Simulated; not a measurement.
All-electron atom: Cf67+ in [Ar] 3d10 4s2 4p1.

All-electron calculation, non-relativistic Kohn-Sham, LDA (Slater exchange, Perdew-Wang correlation), spin-unpolarised, spherical densities, point nucleus; relativity is left out, which matters for an element this heavy. Program: a radial shooting solver on a logarithmic mesh with Libxc functionals.

Energy parts (eV):
part                       energy
total                  -702413.16
kinetic                 702324.15
electron-nucleus      -1504028.18
Hartree                 107448.46
exchange-correlation     -8157.60

Orbitals (lengths in bohr, moments of r in powers of bohr; <r^-3> diverges for s and p1/2):
| orbital | occ. | eigenvalue (eV) | <r^4> | <r^-3> |
|---|---|---|---|---|
| 1s | 2 | -118776.8 | 2.542e-07 | - |
| 2s | 2 | -24329.21 | 0.00003888 | - |
| 2p | 6 | -23743.02 | 0.00002395 | 34420 |
| 3s | 2 | -9134.657 | 0.001107 | - |
| 3p | 6 | -8858.389 | 0.0009421 | 8325 |
| 3d | 10 | -8355.276 | 0.0005776 | 1525 |
| 4s | 2 | -4712.424 | 0.01305 | - |
| 4p | 1 | -4586.794 | 0.01240 | 3024 |
| 4d | 0 | -4368.830 | 0.01057 | 542.0 |
| 5s | 0 | -2874.363 | 0.08727 | - |

The highest occupied level is 4p at -4586.8 eV. The electron density at the nucleus is 6.816e+05 e/bohr^3.

The run behind this needed 0.08 s of wall time on one thread (processor not recorded).
